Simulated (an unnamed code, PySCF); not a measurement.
This unnamed-code input computes a CCSD(T)/cc-pVDZ energy:

Unnamed-code input:
```yaml
crystal:
  periodic: [false, false, false]
  atoms:
    - {symbol: N, position_ang: [0.31261472, 1.25451090, -0.39641471]}
    - {symbol: H, position_ang: [0.18725928, 0.25330699, -0.16296087]}
    - {symbol: H, position_ang: [-0.50712005, 1.58855477, -0.90975843]}
    - {symbol: H, position_ang: [1.14800761, 1.37990138, -0.97317105]}
    - {symbol: F, position_ang: [-0.35123797, -1.28732517, 0.42712043]}
    - {symbol: H, position_ang: [-0.26783118, -2.21185749, 0.50966478]}
    - {symbol: H, position_ang: [0.41252304, 1.79444460, 0.46704467]}
basis:
  gaussian:
    orbitals: cc-pVDZ
total_charge: 1
magnetization: {spin_polarized: false}
correlation: {method: ccsd_t, electrons: outside_noble_gas}
```

Write an input for the same energy in PySCF and say what it gives.


```python
from pyscf import gto, scf, mp, cc as ccmod

mol = gto.M(
    atom='''
    N     0.31261472    1.25451090   -0.39641471
    H     0.18725928    0.25330699   -0.16296087
    H    -0.50712005    1.58855477   -0.90975843
    H     1.14800761    1.37990138   -0.97317105
    F    -0.35123797   -1.28732517    0.42712043
    H    -0.26783118   -2.21185749    0.50966478
    H     0.41252304    1.79444460    0.46704467
    ''',
    basis='cc-pvdz',
    charge=1,
    spin=0,
    verbose=4,
)

mf = scf.RHF(mol)
mf.conv_tol = 1e-10
mf.max_cycle = 100
mf.kernel()
mp2 = mp.MP2(mf, frozen=2).run()
cc = ccmod.CCSD(mf, frozen=2)
cc.max_cycle = 100
cc.kernel()
et = cc.ccsd_t()
print(f'E(CCSD(T)) = {cc.e_tot + et:.9f}')
```
It gives -157.00467 Eh, and the unnamed code -157.00467 Eh, a difference of 0.00 mEh.

It need not be the lowest isomer of its formula.
